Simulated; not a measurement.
Species: C2H6Si, SMILES `[CH2][SiH2][CH2]` (charge 0, multiplicity 3).

Question: Give a relaxed geometry from the program with B3LYP-D3(BJ)/def2-TZVP.

Answer: Several could match; the one computed here: the end point of this relaxation (other conformers can exist; outside a Z-matrix the atoms follow the SMILES, hydrogens last).
Bonded distances (Å): C1–Si2 1.841, C1–H4 1.084, C1–H5 1.085, Si2–C3 1.841, Si2–H6 1.492, Si2–H7 1.492, C3–H8 1.084, C3–H9 1.084. Bond angles (°): Si2–C1–H4 122.9, Si2–C1–H5 122.5, H4–C1–H5 114.6, C1–Si2–C3 111.3, C1–Si2–H6 109.9, C1–Si2–H7 110.2, C3–Si2–H6 110.2, C3–Si2–H7 110.0, H6–Si2–H7 105.1, Si2–C3–H8 122.5, Si2–C3–H9 122.9, H8–C3–H9 114.6.
